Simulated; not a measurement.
Species: Ag2+. Configuration: [Kr] 4d9. All-electron calculation, Dirac Kohn-Sham, LDA (Slater exchange, Perdew-Wang correlation), spin-unpolarised, spherical densities, finite nucleus; open shells fill j = l - 1/2 first; Fermi nuclear charge, rms radius 4.5454 fm. Program: a radial shooting solver on a logarithmic mesh with Libxc functionals.

Normalised radial functions P(r) = r R(r) (large component), r in bohr:

r	3d5/2
0.001237	0.0000
0.001906	0.0000
0.002936	0.0001
0.004522	0.0003
0.007022	0.0009
0.01082	0.0031
0.01666	0.0102
0.02566	0.0324
0.03953	0.0960
0.06089	0.2577
0.09379	0.5997
0.1456	1.1511
0.2243	1.6466
0.3455	1.6171
0.5322	0.9652
0.8198	0.2919
1.263	0.0343
1.945	0.0011
3.02	0.0000
4.652	0.0000
7.165	0.0000

3d5/2: eigenvalue -378.82 eV, 0 radial nodes, <r> = 0.347 bohr, 90 % of the charge inside 0.550 bohr.

The calculation behind this needed 0.1 s on one thread (processor not recorded).
